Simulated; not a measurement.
All-electron atom: neutral darmstadtium in [Rn] 5f14 6d8.75 7s1 7p0.25 (fractional occupations, a model configuration).

All-electron calculation, scalar-relativistic Kohn-Sham, B86b exchange with PBE correlation, spin-polarised, spherical densities, finite nucleus; open shells are filled with parallel spins first (spin-orbit coupling, left out, can overturn this in heavy ions); Fermi nuclear charge, rms radius 6.05 fm (estimated from 0.836 A^(1/3) + 0.57 fm). Program: a radial shooting solver on a logarithmic mesh with Libxc functionals.

Energy parts (hartree):
part                        energy
total                  -44676.7233
kinetic                 58209.8671
electron-nucleus      -118245.5212
Hartree                 16020.5634
exchange-correlation     -661.6326

Orbitals (lengths in bohr, moments of r in powers of bohr; r(max) is where P^2 peaks):
1s up: occ. 1; eigenvalue (hartree) -6722.635; r(max) 0.005536
1s down: occ. 1; eigenvalue (hartree) -6722.634; r(max) 0.005536
2s up: occ. 1; eigenvalue (hartree) -1356.106; r(max) 0.03555
2s down: occ. 1; eigenvalue (hartree) -1356.105; r(max) 0.03555
2p up: occ. 3; eigenvalue (hartree) -1032.295; r(max) 0.03264
2p down: occ. 3; eigenvalue (hartree) -1032.293; r(max) 0.03264
3s up: occ. 1; eigenvalue (hartree) -361.3875; r(max) 0.1026
3s down: occ. 1; eigenvalue (hartree) -361.3868; r(max) 0.1026
3p up: occ. 3; eigenvalue (hartree) -274.7495; r(max) 0.1106
3p down: occ. 3; eigenvalue (hartree) -274.7487; r(max) 0.1106
3d up: occ. 5; eigenvalue (hartree) -220.0158; r(max) 0.09151
3d down: occ. 5; eigenvalue (hartree) -220.0146; r(max) 0.09151
4s up: occ. 1; eigenvalue (hartree) -101.9250; r(max) 0.2274
4s down: occ. 1; eigenvalue (hartree) -101.9235; r(max) 0.2274
4p up: occ. 3; eigenvalue (hartree) -73.86794; r(max) 0.2531
4p down: occ. 3; eigenvalue (hartree) -73.86653; r(max) 0.2531
4d up: occ. 5; eigenvalue (hartree) -53.02856; r(max) 0.2558
4d down: occ. 5; eigenvalue (hartree) -53.02692; r(max) 0.2558
4f up: occ. 7; eigenvalue (hartree) -33.38399; r(max) 0.2160
4f down: occ. 7; eigenvalue (hartree) -33.38242; r(max) 0.2160
5s up: occ. 1; eigenvalue (hartree) -25.74689; r(max) 0.4546
5s down: occ. 1; eigenvalue (hartree) -25.74363; r(max) 0.4546
5p up: occ. 3; eigenvalue (hartree) -16.47353; r(max) 0.5186
5p down: occ. 3; eigenvalue (hartree) -16.47057; r(max) 0.5186
5d up: occ. 5; eigenvalue (hartree) -8.96502; r(max) 0.5714
5d down: occ. 5; eigenvalue (hartree) -8.96186; r(max) 0.5714
6s up: occ. 1; eigenvalue (hartree) -4.37813; r(max) 0.9110
6s down: occ. 1; eigenvalue (hartree) -4.36674; r(max) 0.9106
5f up: occ. 7; eigenvalue (hartree) -2.08531; r(max) 0.6395
5f down: occ. 7; eigenvalue (hartree) -2.07949; r(max) 0.6393
6p up: occ. 3; eigenvalue (hartree) -1.98089; r(max) 1.110
6p down: occ. 3; eigenvalue (hartree) -1.95826; r(max) 1.108
7s up: occ. 1; eigenvalue (hartree) -0.33470; r(max) 2.210
7s down: occ. 0; eigenvalue (hartree) -0.29005; r(max) 2.211
6d up: occ. 5; eigenvalue (hartree) -0.25653; r(max) 1.495
6d down: occ. 3.75; eigenvalue (hartree) -0.21654; r(max) 1.484
7p up: occ. 0.25; eigenvalue (hartree) -0.05467; r(max) 3.524

The highest occupied level is 7p up at -1.488 eV. The configuration is held as typed, so some empty levels lie below it. The spin density at the nucleus is 1249 e/bohr^3 (1s 4, 2s -2, 3s 2, 4s 2, 5s 1, 6s -41, 7s 1284). Summed over all electrons, <r^2> = 83.76 bohr^2, which gives a Langevin (diamagnetic) susceptibility term of -66.3 x 10^-6 cm^3/mol. The electron density at the nucleus is 3.364e+07 e/bohr^3 (large components only).

The calculation behind this took 0.5 s of wall time on one thread (processor not recorded).
